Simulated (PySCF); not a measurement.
Ligands exchanged one at a time, Si OCH3-I. Gas-phase values, no solvent. One relaxed conformer stands for each flexible species; it need not be the lowest. Strings in code marks are SMILES.

The four lowest singlet excitations (Tamm–Dancoff). Level of theory: B3LYP-D3(BJ)/def2-TZVP // PBE0-D3(BJ)/def2-SVP (PySCF 2.14.0). B3LYP has the VWN-RPA correlation part, as in Gaussian. Excitations are Tamm–Dancoff values on a coarser integration grid. The basis has no diffuse functions, so Rydberg states are missing or too high.

```tsv
state	energy (eV)	wavelength (nm)	oscillator strength
S1	3.68	337	0.000
S2	3.68	337	0.000
S3	3.68	337	0.000
S4	4.38	283	0.041
```

Problem. Name which member gives these states.
A. `CO[Si](I)(I)OC` (C–O–Si–I torsion 180°, I–Si–O–C torsion -62°)
B. `CO[Si](I)(OC)OC`
C. `I[Si](I)(I)I`
D. `CO[Si](I)(I)I` (C–O–Si–I torsion 60°)

Solution. C, `I[Si](I)(I)I`
